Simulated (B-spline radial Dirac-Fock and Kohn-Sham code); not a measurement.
Atomic SCF run for Db

ΔSCF core binding energies without Breit or QED terms, calculated with a radial atomic solver. Keys: rel is the Hamiltonian (dirac, or spin-free x2c and nr, where L3 and M5 stand for the whole 2p and 3d shells), method is hf or an exchange,correlation pair (spin-unpolarised, also for the hole states), nuc the nuclear model, radius_factor scales its radius, rmax is the box in bohr, h the logarithmic mesh step, order the B-spline order, points the quadrature points per cell, c_factor scales the speed of light, and damp, ndamp, maxit and tol steer the iteration. The run stops when the commutator error falls below 10·tol·max(1, Z/10), or the numerical noise floor, and the energy has settled to about 1e-8 Ha; the virial ratio is −V/T.

Input (task.json):

```json
{"items": [{"Z": 105, "q": 0, "cfg": [[1, 0, 2], [2, 0, 2], [2, 1, 6], [3, 0, 2], [3, 1, 6], [3, 2, 10], [4, 0, 2], [4, 1, 6], [4, 2, 10], [4, 3, 14], [5, 0, 2], [5, 1, 6], [5, 2, 10], [5, 3, 14], [6, 0, 2], [6, 1, 6], [6, 2, 3], [7, 0, 2]], "A": 268, "rrms": 5.9599, "do": "settings", "holes": ["K", "L3", "M5"],
  "settings": [{"rel": "dirac", "method": "hf", "nuc": "gauss", "radius_factor": 1.0, "rmax": 45.0, "h": 0.3, "order": 8, "points": 10, "c_factor": 1.0, "maxit": 60, "damp": 0.5, "ndamp": 3, "tol": 1e-08}]}]}
```

Command: `python xray2_run.py task.json out`

Ground-state iterations:

```
iter   energy (Ha)        error
   1   -39693.75337272  6.53e+00
   2   -39697.34535680  4.20e-01
   3   -39698.88620974  1.25e-01
   4   -39698.91927183  5.56e-02
   5   -39698.92199395  1.09e-02
   6   -39698.92227540  2.22e-03
   7   -39698.92231324  8.38e-04
   8   -39698.92232393  5.14e-05
   9   -39698.92232406  3.23e-05
  10   -39698.92232409  4.99e-06
  11   -39698.92232409  1.28e-06
  12   -39698.92232409  1.45e-07
```

The ground state converged in 12 iterations, with total energy -39698.92232 Ha, virial ratio 1.74826 and highest orbital energy -6.09 eV. ΔSCF binding energies: K (1s) 161924.1 eV, L3 (2p3/2) 23487.7 eV, M5 (3d5/2) 5169.0 eV.
